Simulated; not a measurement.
Reactions of H6O4Si2 (`O[SiH2]O[SiH](O)O`).

Program: an electronic-structure code. Geometries: PBE0-D4/def2-TZVP. ΔE: electronic, gas phase. CCSD(T)/CBS adds triple-zeta CCSD(T) − MP2 to the extrapolated MP2 energy (def2 sets, frozen cores). Functionals use def2-TZVPP. For Ge outer-core shells are correlated without core-valence functions, which leaves a few kJ/mol of doubt a bond. Scalar relativity is left out up to krypton. Each species was taken in one conformer, which may not be the lowest.

```
                                                                                            reaction  r2SCAN-D4 (kJ/mol)  B2PLYP (kJ/mol)
                       `O[SiH2]O[SiH](O)O` + `N[SiH2][AlH2]` → `O[SiH2]N[SiH2][AlH2]` + `O[SiH](O)O`                  56               56
                                 `O[SiH2]O[SiH](O)O` + `C[SiH2]N` → `C[SiH2]N[SiH](O)O` + `O[SiH2]O`                  57               57
                             `O[SiH2]O[SiH](O)O` + `CO[SiH2]SC` → `CS[SiH2]O` + `CO[SiH2]O[SiH](O)O`                   1                0
                 `O[SiH2]O[SiH](O)O` + `F[SiH2]C[SiH2]Cl` → `O[SiH](O)C[SiH2]F` + `O[SiH2]O[SiH2]Cl`                   5                6
`O[SiH2]O[SiH](O)O` + `C[O][Ge]([OH])([Cl])[Cl]` → `CO[SiH](O)O[SiH2]O` + `[OH][Ge]([OH])([Cl])[Cl]`                   1                2
                             `O[SiH2]O[SiH](O)O` + `C[SiH](F)S` → `C[SiH](F)S[SiH](O)O` + `O[SiH2]O`                  53               62
```

Q: Give the CCSD(T)/CBS values in the same order. (Estimate.)

A: The calculation gave: 55, 56, 1, 6, 3, 59 kJ/mol.

Largest T1 diagnostic: 0.012, for `O[SiH2]N[SiH2][AlH2]`.

Wall-clock times of runs on species here (7 to 15 atoms): PBE0-D4/def2-TZVPP single point (18 runs), 0.9 to 16 s each on 2 to 4 threads, plus one NVIDIA H100 GPU for 8 of the runs; PBE0-D4/def2-TZVP vibrational analysis (10 runs), 27 s to 3 min each on 2 to 4 threads, plus one NVIDIA H100 GPU for one of the runs. They ran on various AMD EPYC and Arm Neoverse processors (where recorded). Some hosts and some GPUs were shared, so the times are rough. The program was a development build.
